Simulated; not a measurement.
Z-matrix (Å, degrees):
```
Si
O 1 1.695
H 1 1.479 2 103.0
H 1 1.480 2 110.2 3 118.5
H 1 1.480 2 110.2 3 -118.5
C 2 1.317 1 119.1 3 -180.0
Si 6 1.772 2 160.1 1 180.0
N 6 1.279 2 130.4 1 -0.0
H 7 1.479 6 122.4 2 -81.0
H 7 1.479 6 122.4 2 81.0
```

Charge 0, multiplicity 1.

List the PBE0/def2-TZVPP orbital energies in eV (the Gaussian-basis code of the program). (An estimate is asked.)

Computed: Occupied: -1803.40, -1803.32, -523.95, -391.29, -280.92, -145.66, -145.62, -100.37, -100.31, -100.30, -100.29, -100.28, -100.24, -30.22, -25.86, -17.62, -15.39, -14.12, -12.89, -12.74, -12.12, -10.75, -10.07, -9.78, -9.50, -8.47, -7.08. Lowest empty: -0.81, -0.09, 0.36, 1.07, 1.14, 1.65, 1.69, 2.07.
